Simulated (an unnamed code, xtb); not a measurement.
**Ranking isomers of C5H7BrO**

7 gas-phase structures of C5H7BrO, from a drawn sample of its isomers (lower ones may exist). Each was relaxed with GFN2-xTB; where two conformers were screened, the lower at r2SCAN-D4/def2-SVP//GFN2-xTB is listed:

A. `Br[C@]12CO[C@H](C1)C2`, a singlet
B. `O=C1CC[C@H](Br)C1`, a singlet
C. `C=CCCC(=O)Br`, a singlet
D. `CC1=COC[C@@H]1Br`, a singlet
E. `O=C(Br)C1CCC1`, a singlet
F. `CC(C)=C(Br)C=O`, a singlet
G. `C[C@@H]1C[C@@H]1C(=O)Br`, a singlet

**Question.** Make a reasoned guess at their ranking by r2SCAN-D4/def2-SVP//GFN2-xTB single-point energy.

**Answer.** Calculated order at r2SCAN-D4/def2-SVP//GFN2-xTB: B (0.0), G (10.5), E (13.6), C (14.0), D (17.2), F (18.5), A (36.4) kcal/mol. Less than 1 kcal/mol parts E and C, so the order within that pair means little.

Energies above the lowest of each column, in kcal/mol; the last columns are at r2SCAN-D4/def2-SVP geometries and were run for some of them only (a dash: not run or not comparable):

| structure | GFN2-xTB | HF/STO-3G | r2SCAN-D4/def2-SVP//GFN2-xTB | r2SCAN-D4/def2-SVP | CCSD(T)/def2-SVP + ΔMP2/def2-TZVPP |
| --- | --- | --- | --- | --- | --- |
| B | 0.0 | 0.0 | 0.0 | 0.0 | 0.0 |
| G | 14.3 | 36.6 | 10.5 | 10.2 | 16.1 |
| E | 11.3 | 20.6 | 13.6 | 12.8 | 15.6 |
| C | 25.3 | 44.4 | 14.0 | 13.3 | – |
| D | 10.0 | 16.5 | 17.2 | 16.5 | – |
| F | 25.7 | 45.1 | 18.5 | 18.1 | – |
| A | 19.0 | 15.0 | 36.4 | – | – |

Every level run on B puts it lowest or level with the lowest. CCSD(T)/def2-SVP + ΔMP2/def2-TZVPP orders those it was run on as B (0.0), E (15.6), G (16.1) kcal/mol. Less than 1 kcal/mol parts E and G, so the order within that pair means little. Flexible structures stand in one conformer each, not always the lowest. Frequencies (GFN2-xTB) were run for B, E, G alone. ΔMP2 is the change of the MP2 energy from the smaller to the larger basis.

Over these structures GFN2-xTB departs from r2SCAN-D4/def2-SVP//GFN2-xTB by 7.1 kcal/mol on average once a common shift is removed. The r2SCAN-D4/def2-SVP//GFN2-xTB energy: about 2.6 s on a shared host (unnamed code, xtb 6.7.1).

Hardware for the timed runs behind this: 4 threads of Arm Neoverse V1. The machines were shared, and the unnamed code was a development build.
